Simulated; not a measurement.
## Worked example: the barrier

An elementary step of CH8AlNO, closed shell (CH₆AlNO ([CH3][Al]([NH2])[OH]) + H₂ → CH₅AlO ([CH3][AlH][OH]) + NH₃ (still joined by a long Al–N bond); bonds formed: Al1–H6, N2–H5; bonds broken: H5–H6; bonds weakened to dative contacts: Al1–N2). “Start” is the structure reached by relaxing down from the saddle towards the reactants; PBE0-D4/def2-TZVP structures. The saddle:

```
12
angstrom
Al -0.1677 0.1304 -0.3771
N 1.4611 0.6042 0.4841
C -1.0604 -1.4448 0.3215
O -0.2862 0.5270 -2.0283
H 0.3709 1.3976 0.7941
H -0.6101 1.6002 0.6203
H 1.8614 0.0458 1.2258
H 2.1959 1.1059 0.0040
H -1.0077 -1.4972 1.4130
H -0.6057 -2.3595 -0.0728
H -2.1173 -1.4651 0.0423
H -0.0342 1.3556 -2.4271
```

Program: an electronic-structure code. Basis: def2-TZVPP and def2-QZVPP. Cores are frozen in the correlated methods.

Energies in eV:

| quantity | saddle | start |
| --- | --- | --- |
| Hartree–Fock, triple zeta (X = 3) | -11261.95701 | -11263.31943 |
| Hartree–Fock, quadruple zeta (X = 4) | -11262.40704 | -11263.77763 |
| MP2 correlation, X = 3 | -20.80956 | -20.45950 |
| MP2 correlation, X = 4 | -22.29818 | -21.94904 |
| CCSD(T) correlation, X = 3 | -22.51575 | -22.16563 |

Work out the barrier at the basis limit: extrapolate Hartree–Fock as E(X) = E∞ + A exp(−7.88 √X) and the MP2 correlation as E(X) = E∞ + B X^−2.97 (the exponents that Neese and Valeev fitted for def2-TZVPP and QZVPP), then add CCSD(T) − MP2 in triple zeta.

Each step is linear, so take the differences first (saddle − start): Hartree–Fock 1.36242 (X = 3) and 1.37059 (X = 4); MP2 correlation -0.35006 and -0.34914; CCSD(T) correlation -0.35012.
Two points give E∞ = E(4) + w [E(4) − E(3)], with w = 1/(exp(7.88 (2 − √3)) − 1) = 0.1377 for Hartree–Fock and w = 1/((4/3)^2.97 − 1) = 0.7407 for the correlation.
Hartree–Fock: 1.37059 + 0.1377 × 0.00817 = 1.3717 eV.
MP2 correlation: -0.34914 + 0.7407 × 0.00092 = -0.3485 eV.
CCSD(T) − MP2: -0.35012 − (-0.35006) = -0.0001 eV.
Sum: 1.3717 + (-0.3485) + (-0.0001) = 1.0231 eV, or 23.59 kcal/mol. Plain CCSD(T) in triple zeta gives 1.0123 eV, so the larger basis shifts the result by 0.0108 eV.

T1 diagnostic: at most 0.011.

Labels in which every atom is bracketed show which atoms are joined, not bond orders.

For scale, one of the runs: CCSD(T)/def2-TZVPP, 247 basis functions (an equivalent command: `dft run in.yaml --threads 4`). Hardware: 4 CPU threads, shared host. Wall time 110 s; peak host memory 5.1 GiB.
